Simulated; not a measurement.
cyclo-(H2SiNMe)2 (C2H10N2Si2). Charge 0, multiplicity 1. Geometry r2SCAN-D4/def2-SVP; atoms count from 1.

```
atom   x (Å)   y (Å)   z (Å)
 Si1  -0.011   0.925  -0.869
  H2   0.050   0.711  -2.353
  H3  -0.080   2.409  -0.655
  N4   1.203   0.081   0.072
  C5   2.648   0.106   0.074
 Si6   0.010  -0.908   0.887
  H7  -0.044  -0.759   2.379
  H8   0.076  -2.381   0.608
  N9  -1.207  -0.022  -0.010
 C10  -2.647  -0.116  -0.082
 H11   3.050  -0.316   1.009
 H12   3.035   1.138   0.004
 H13   3.092  -0.469  -0.761
 H14  -3.106  -0.154   0.923
 H15  -3.075   0.764  -0.590
 H16  -2.993  -1.010  -0.636
```

Q: Estimate the Mulliken populations from the PBE0/def2-TZVP orbitals of the program.

A: 
```tsv
atom	charge (e)
Si1	0.34
H2	-0.05
H3	-0.05
N4	-0.29
C5	-0.33
Si6	0.34
H7	-0.05
H8	-0.05
N9	-0.29
C10	-0.33
H11	0.13
H12	0.13
H13	0.13
H14	0.13
H15	0.13
H16	0.13
```
Mulliken values depend strongly on the basis.

Q: And the Mayer bond orders between heavy atoms (over 0.3)?

A: Si1–N4 1.12 (1.75 Å); Si1–N9 1.12 (1.75 Å); N4–C5 0.96 (1.44 Å); N4–Si6 1.12 (1.75 Å); Si6–N9 1.12 (1.75 Å); N9–C10 0.96 (1.44 Å).
